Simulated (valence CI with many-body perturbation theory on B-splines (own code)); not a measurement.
# Forbidden lines of Mt¹⁰³⁺

Calculated by valence CI with perturbative core correlation (CI+MBPT): four valence electrons over a frozen Dirac-Fock core [He], a basis of 11 s, 11 p, 10 d, 8 f, 5 g, 2 h functions for each j, with the one-electron correlation potential Σ1 (screened to all orders), the two-electron term Σ2, the three-electron term Σ3, Breit, model QED; selected single and double excitations, second order for the rest, scaled by the run's own slope (own B-spline code, finite nucleus).

The last digits are not significant, and no measured levels were compared; by estimate large intervals hold to a few tenths of a per cent, small ones and those within an open d or f shell to about a per cent. Among the levels kept, up to 1400 cm⁻¹ of a level comes from second order outside the variational space, and about a tenth of that is noise between levels of different J, which matters for small intervals.

Lines 51 to 94 of 94 in falling wavelength, among levels below 337370 × 10³ cm⁻¹, chosen from the decays that carry over 1 % of a level's rate. Wavelengths and rates use the calculated energies. Electric multipoles are in the length gauge with retardation, E1 and E2 with the static RPA response of the core. M1 uses the relativistic operator with retardation. S is in atomic units (e²a₀⁴ for E2 and M2, e²a₀⁶ for E3), for M1 in squared Bohr magnetons. Weak lines are less certain than strong ones. Lines between different terms over intervals too small for the method are left out, as are lines whose strength nearly cancels. The highest levels of a list are the least certain.

Levels are named by their leading jj configuration (3d3/2^4 stands for four electrons in 3d with j = 3/2), which in mixed levels can hold well under half, so a name can repeat and another be missing. Letters in brackets count levels of one name in rising energy.

```csv
λ vac (Å),Upper,Lower,Type,A (s⁻¹),S (a.u.)
0.4251,(2s 2p1/2^2 4p3/2) J=2,(2s 2p1/2^2 2p3/2) J=2,E2,4.36e+12,2.70e-07
0.4248,(2s^2 2p1/2 4p3/2) J=1,(2s^2 2p1/2 2p3/2) J=2,E2,3.14e+12,1.16e-07
0.4248,(2s^2 2p1/2 4p3/2) J=2,(2s^2 2p1/2 2p3/2) J=2,E2,4.35e+12,2.68e-07
0.4247,(2s^2 2p1/2 4p3/2) J=1,(2s^2 2p1/2 2p3/2) J=1,E2,3.06e+12,1.13e-07
0.4212,(2s 2p1/2^2 4f7/2) J=3,(2s 2p1/2^2 2p3/2) J=1,E2,5.77e+13,4.78e-06
0.4190,(2s 2p1/2^2 4f7/2) J=4,(2s 2p1/2^2 2p3/2) J=2,E2,7.01e+13,7.27e-06
0.4186,(2s^2 2p1/2 4f7/2) J=4,(2s^2 2p1/2 2p3/2) J=2,E2,6.93e+13,7.15e-06
0.4184,(2s^2 2p1/2 4f7/2) J=3,(2s^2 2p1/2 2p3/2) J=1,E2,6.00e+13,4.81e-06
0.3984,(2s 2p1/2 2p3/2 3p3/2) J=3 [a],(2s 2p1/2^2 2p3/2) J=2,E2,4.09e+12,2.57e-07
0.3984,(2s 2p1/2 2p3/2 3p3/2) J=3 [a],(2s 2p1/2^2 2p3/2) J=2,M1,2.57e+12,4.21e-02
0.3980,(2s 2p1/2 2p3/2 3p3/2) J=4,(2s 2p1/2^2 2p3/2) J=2,E2,1.51e+13,1.22e-06
0.3979,(2s 2p1/2 2p3/2 3p3/2) J=2 [a],(2s 2p1/2^2 2p3/2) J=2,E2,1.38e+13,6.13e-07
0.3978,(2s^2 2p1/2 3p3/2) J=2,(2s^2 2p1/2^2) J=0,E2,1.58e+13,7.02e-07
0.3977,(2s^2 2p1/2 3p3/2) J=1,(2s^2 2p1/2^2) J=0,M1,3.45e+12,2.41e-02
0.3974,(2s 2p1/2 2p3/2 3p3/2) J=3 [b],(2s 2p1/2^2 2p3/2) J=2,E2,9.98e+12,6.18e-07
0.3960,(2s^2 2p3/2 3p3/2) J=3,(2s^2 2p1/2 2p3/2) J=2,E2,7.93e+12,4.83e-07
0.3960,(2s^2 2p3/2 3p3/2) J=3,(2s^2 2p1/2 2p3/2) J=2,M1,2.65e+12,4.28e-02
0.3960,(2s^2 2p3/2 3p3/2) J=1,(2s^2 2p1/2 2p3/2) J=2,E2,1.75e+13,4.57e-07
0.3959,(2s^2 2p3/2 3p3/2) J=3,(2s^2 2p1/2 2p3/2) J=1,E2,1.18e+13,7.17e-07
0.3959,(2s^2 2p3/2 3p3/2) J=1,(2s^2 2p1/2 2p3/2) J=1,M1,2.22e+12,1.53e-02
0.3959,(2s^2 2p3/2 3p3/2) J=1,(2s^2 2p1/2 2p3/2) J=1,E2,1.99e+12,5.18e-08
0.3953,(2s^2 2p3/2 3p3/2) J=2,(2s^2 2p1/2 2p3/2) J=2,E2,1.39e+13,6.01e-07
0.3952,(2s^2 2p3/2 3p3/2) J=2,(2s^2 2p1/2 2p3/2) J=1,E2,6.05e+12,2.60e-07
0.3947,(2s^2 2p3/2 3p3/2) J=0,(2s^2 2p1/2 2p3/2) J=2,E2,1.97e+13,1.69e-07
0.3946,(2s^2 2p3/2 3p3/2) J=0,(2s^2 2p1/2 2p3/2) J=1,M1,2.60e+12,5.91e-03
0.3937,(2s^2 2p3/2 3d5/2) J=4,(2s 2p1/2^2 2p3/2) J=2,E2,2.17e+12,1.65e-07
0.3898,(2s 2p1/2^2 3d3/2) J=2,(2s^2 2p1/2^2) J=0,E2,1.28e+14,5.14e-06
0.3898,(2s 2p1/2 2p3/2 3d3/2) J=2 [a],(2s^2 2p1/2 2p3/2) J=1,E2,5.34e+13,2.14e-06
0.3897,(2s 2p1/2 2p3/2 3d3/2) J=3 [a],(2s^2 2p1/2 2p3/2) J=1,E2,8.82e+13,4.96e-06
0.3897,(2s 2p1/2 2p3/2 3d3/2) J=0 [a],(2s^2 2p1/2 2p3/2) J=2,E2,9.96e+12,7.99e-08
0.3895,(2s 2p1/2 2p3/2 3d3/2) J=4,(2s^2 2p1/2 2p3/2) J=2,E2,1.25e+14,9.01e-06
0.3877,(2s 2p1/2 2p3/2 3d3/2) J=3 [c],(2s^2 2p1/2 2p3/2) J=2,E2,4.88e+13,2.67e-06
0.3877,(2s 2p1/2 2p3/2 3d3/2) J=2 [c],(2s^2 2p1/2 2p3/2) J=2,E2,4.82e+13,1.89e-06
0.3876,(2s 2p1/2 2p3/2 3d3/2) J=3 [c],(2s^2 2p1/2 2p3/2) J=1,E2,1.70e+13,9.27e-07
0.3876,(2s 2p1/2 2p3/2 3d3/2) J=2 [c],(2s^2 2p1/2 2p3/2) J=1,E2,5.14e+13,2.01e-06
0.3874,(2s 2p1/2 2p3/2 3d3/2) J=1 [c],(2s^2 2p1/2 2p3/2) J=1,E2,1.04e+14,2.44e-06
0.3871,(2s^2 2p3/2 3d5/2) J=4,(2s^2 2p1/2 2p3/2) J=2,M2,1.42e+12,9.92e-08
0.3871,(2s^2 2p3/2 3d5/2) J=4,(2s^2 2p1/2 2p3/2) J=2,E3,2.39e+11,8.91e-09
0.3869,(2s^2 2p3/2 3d5/2) J=4,(2s^2 2p1/2 2p3/2) J=1,E3,4.27e+11,1.59e-08
0.3824,(2s 2p1/2^2 3d5/2) J=2,(2s^2 2p1/2^2) J=0,E2,2.10e+14,7.67e-06
0.3193,(2s^2 2p1/2 4p3/2) J=2,(2s^2 2p1/2^2) J=0,E2,7.42e+12,1.10e-07
0.3167,(2s^2 2p1/2 4f5/2) J=2,(2s^2 2p1/2^2) J=0,E2,6.20e+13,8.82e-07
0.3147,(2s 2p1/2^2 4d3/2) J=2,(2s^2 2p1/2^2) J=0,E2,3.15e+13,4.35e-07
0.3127,(2s 2p1/2^2 4d5/2) J=2,(2s^2 2p1/2^2) J=0,E2,6.03e+13,8.04e-07
```

The run behind this took 1.7 min on one thread of Arm Neoverse V1. The host was shared, so the time is rough.
